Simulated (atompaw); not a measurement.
**Building the PAW (atompaw) potential for platinum (PBE, scalar-relativistic).**

* Element: Pt
* Generator: atompaw 4.2.0.5
* Type: PAW
* Functional: PBE
* Relativity: scalar-relativistic
* Frozen core: [Kr] 4d10 4f14 5s2
* Valence charge: 16
* Reference configuration: 5p6 5d8 6s0 6p0 (charge +2)
* Partial waves: 6s (bound, empty): rc 0.95 bohr; 6s channel at -1.05 Ry: rc 2.05 bohr; 5p (bound): rc 2.00 bohr; 6p (bound, empty): rc 2.05 bohr; 5d (bound): rc 2.05 bohr; 5d channel at -0.65 Ry: rc 2.05 bohr
* Local potential: bessel scheme, radius 1.70 bohr
* Core correction: smooth core density matched at 1.85 bohr
* Augmentation charge: sinc compensation charge, radius 1.80 bohr; PAW radius 2.05 bohr; waves and projectors: custom rrkj gramschmidtortho

Problem. Does this generation succeed?

Solution. No. atompaw 4.2.0.5 stopped with "atompaw: The overlap operator has at least one negative eigenvalue!": the overlap operator built from these waves and projectors is not positive definite. The 6s radius of 0.95 bohr lies inside the outermost node of the all-electron wave at 1.13 bohr.

Run time: the atompaw run behind this lasted 9.9 s of wall time on one thread (processor not recorded).
